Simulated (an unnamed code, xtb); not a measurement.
**C4H12Ge: 9 structures ranked**

9 gas-phase structures of C4H12Ge, found in a search over its isomers (lower ones may exist). Each was relaxed with GFN2-xTB; where two conformers were screened, the lower at r2SCAN-D4/def2-SVP is listed:

A. `CC[C@H](C)[GeH3]`, a singlet
B. `CC(C)[CH2][GeH3]`, a singlet
C. `C[CH2][GeH2][CH2]C`, a singlet
D. `CC[CH2][GeH2][CH3]`, a singlet
E. `C[CH2][GeH]([CH3])[CH3]`, a singlet
F. `[CH3][Ge]([CH3])([CH3])[CH3]`, a singlet
G. `C[C](C)(C)[GeH3]`, a singlet
H. `CCC[CH2][GeH3]`, a singlet
I. `[CH3][GeH2][CH](C)C`, a singlet

Estimate their order in r2SCAN-D4/def2-SVP energy at these geometries, lowest first.

Calculated order at r2SCAN-D4/def2-SVP: F (0.0), E (8.3), D (13.9), I (14.7), C (16.5), B (18.9), G (19.8), H (20.2), A (20.9) kcal/mol. Less than 1 kcal/mol parts D and I; B and G; G and H; H and A, so the order within those pairs means little.

Energies above the lowest of each column, in kcal/mol; the last columns are at B3LYP/6-31G* geometries and were run for some of them only (a dash: not run or not comparable):

```csv
structure,GFN2-xTB,HF/STO-3G,r2SCAN-D4/def2-SVP,B3LYP/6-31G*,CCSD(T)/def2-SVP + ΔMP2/def2-TZVPP
F,10.8,0.0,0.0,0.0,0.0
E,9.6,9.8,8.3,7.7,10.5
D,5.4,16.0,13.9,12.9,–
I,6.3,18.8,14.7,14.1,–
C,8.4,19.4,16.5,–,–
B,0.0,22.7,18.9,–,–
G,1.5,26.9,19.8,–,–
H,1.7,23.0,20.2,–,–
A,2.6,25.7,20.9,–,–
```

CCSD(T)/def2-SVP + ΔMP2/def2-TZVPP puts F lowest of those it was run on; GFN2-xTB picks B. Flexible structures stand in one conformer each, not always the lowest. Frequencies (B3LYP/6-31G*) were run for E, F alone. The ΔMP2 step shifts differences by up to 3.6 kcal/mol, which makes them less sure. ΔMP2 is the change of the MP2 energy from the smaller to the larger basis.

Over these structures GFN2-xTB departs from r2SCAN-D4/def2-SVP by 7.8 kcal/mol on average once a common shift is removed. The r2SCAN-D4/def2-SVP energy: about 1.7 s on a shared host (unnamed code, xtb 6.7.1 (Pople sets with spherical d functions)).

Hardware used for the timed runs behind this: 2 threads of Intel Xeon Platinum 8488C (Sapphire Rapids). The machines were shared, and the unnamed code was a development build.
